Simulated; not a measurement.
**Cost against result**

Saddle point of CH₇Cl₂NSi, closed shell (SiH₂Cl₂ ([Cl][SiH2][Cl]) + CH₅N ([CH3][NH2]) → CH₅Cl₂NSi ([CH3][NH][SiH]([Cl])[Cl]) + H₂; bonds formed: Si1–N7, H2–H6; bonds broken: Si1–H2, H6–N7), PBE0-D4/def2-TZVP structure:

Si1  (-1.078, 0.625, -0.308)
H2  (-0.009, 2.029, -0.094)
Cl3  (-0.733, 0.889, -2.331)
Cl4  (-2.456, 1.718, 0.786)
H5  (-1.863, -0.635, -0.403)
H6  (0.587, 1.229, 0.239)
N7  (0.421, -0.010, 0.562)
C8  (1.084, -1.224, 0.093)
H9  (0.272, -0.021, 1.568)
H10  (1.329, -1.110, -0.962)
H11  (0.438, -2.099, 0.202)
H12  (2.007, -1.391, 0.648)
(Å)

Barriers are electronic and count from the start structure reached by relaxing down the imaginary mode.

Computed with an electronic-structure code (basis: as named in each row); correlated methods freeze the cores. B3LYP uses VWN-RPA correlation. Extrapolation: Hartree–Fock as exp(−7.88 √X), correlation as X^−2.97.

Times are rough, for one single point on 8 threads of a shared host (Arm Neoverse V2).

The estimate by CCSD(T) at an estimated basis limit (MP2 extrapolated from triple and quadruple zeta, plus CCSD(T) − MP2 in triple zeta) is 190.2 kJ/mol.

```csv
method,basis,time (s),barrier (kJ/mol),method less estimate
HF,STO-3G,under 1,363.1,173.0
PBE-D4,STO-3G,under 1,222.1,31.9
SPW92,def2-SVP,under 1,145.5,-44.7
B3LYP-D4,6-31G,under 1,237.8,47.6
PBE-D4,def2-SVP,under 1,163.2,-27.0
PBE0-D4,def2-SVP,under 1,181.5,-8.6
SPW92,def2-TZVPP,1,141.9,-48.3
PBE-D4,def2-TZVPP,2,158.0,-32.2
BLYP-D4,def2-TZVPP,2,170.4,-19.8
B3LYP-D4,def2-TZVPP,2,182.0,-8.2
BHLYP-D4,def2-TZVPP,3,201.7,11.6
CAM-B3LYP-D4,def2-TZVPP,3,187.6,-2.5
PBE0-D4,def2-TZVPP,3,173.7,-16.5
wB97M-V,def2-SVP,3,192.2,2.0
r2SCAN-D4,def2-TZVPP,4,168.2,-22.0
CCSD(T),def2-SVP,4,205.1,14.9
r2SCAN0-D4,def2-TZVPP,4,179.9,-10.3
RPA on PBE,def2-TZVPP,5,191.3,1.1
B2PLYP,def2-TZVPP,5,187.2,-3.0
PBE-QIDH,def2-TZVPP,5,185.6,-4.5
wB97X-V,def2-TZVPP,6,190.1,0.0
wB97M-V,def2-TZVPP,7,187.9,-2.3
B97M-V,def2-TZVPP,8,175.6,-14.5
MP2,def2-QZVPP,19,184.4,-5.8
CCSD(T),def2-TZVPP,170,191.4,1.3
```

All methods are single points on the PBE0-D4 structures.

T1 diagnostic: at most 0.011.

Labels in which every atom is bracketed show which atoms are joined, not bond orders.
